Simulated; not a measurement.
(1) Predict a relaxed structure of Fe(CO)5 (FeC5O5), charge 0, singlet, at r2SCAN-D4/def2-SVP.

Results:

(1) 
```xyz
11

Fe    0.000    0.000    0.000
C    -0.079   -1.750   -0.399
O    -0.130   -2.867   -0.654
C     0.078    1.750    0.400
O     0.128    2.867    0.655
C    -0.222    0.405   -1.731
O    -0.364    0.665   -2.842
C     1.649   -0.225    0.662
O     2.708   -0.370    1.086
C    -1.426   -0.180    1.069
O    -2.342   -0.296    1.755
```
Point group D3h (tolerance 0.1 Å). The metal has 5 neighbours: C 1.80 Å, C 1.80 Å, C 1.79 Å, C 1.79 Å, C 1.79 Å. This is one stationary point.

Time and hardware: the r2SCAN-D4/def2-SVP relaxation behind this (11 atoms in its input) needed 7.5 s on 4 threads of Intel Xeon 6975P-C. The host was shared with other jobs. The program was a development build.
